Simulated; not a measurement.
C₂H₆FGaS (`[CH3][Ga]([SH])[CH2]F`). The species carries charge 0 and has multiplicity 1. The structure was optimised at the PBE0-D4/def2-TZVP level. It is one conformer, not always the lowest.

```xyz
11

C     0.400    0.881   -1.451
Ga    0.119   -0.352    0.044
S     0.968   -2.397    0.024
C    -0.914    0.052    1.697
F    -1.428    1.347    1.650
H     0.960    1.754   -1.106
H    -0.563    1.237   -1.823
H     0.947    0.412   -2.268
H     1.547   -2.262   -1.180
H    -1.752   -0.641    1.823
H    -0.285   -0.031    2.590
```

(1) What is the dipole moment at ωB97M-V/def2-TZVPP? (Estimate.)

(2) And with PBE, r2SCAN, B3LYP? (Estimate.)

(3) Give the Mulliken charges with ωB97M-V, r2SCAN, PBE in def2-TZVPP. (Best estimate.)

Results:

(1) The calculation gave: 1.07 D, with components (0.46, 0.14, -0.96) D in this frame, pointing from negative to positive charge.

(2) The program gave: PBE 1.03 D, r2SCAN 1.09 D, B3LYP 1.07 D.

(3) The program gave:
```tsv
atom	ωB97M-V	r2SCAN	PBE
C1	-0.45	-0.30	-0.36
Ga2	0.41	0.38	0.31
S3	-0.28	-0.30	-0.28
C4	-0.13	0.00	-0.06
F5	-0.24	-0.25	-0.21
H6	0.12	0.08	0.11
H7	0.12	0.08	0.11
H8	0.11	0.07	0.10
H9	0.11	0.10	0.11
H10	0.12	0.07	0.09
H11	0.12	0.07	0.09
```

B3LYP here is the variant with VWN-RPA as its local correlation; programs differ in this.

Wall-clock times of runs on this molecule (11 atoms): PBE0-D4/def2-TZVPP single point, 3.7 s; wB97M-V/def2-TZVPP single point, 14 s; PBE0-D4/def2-TZVP relaxation, 32 s. They ran on 4 threads of Arm Neoverse V2. The hosts were shared, so the times are rough. The program was a development build.
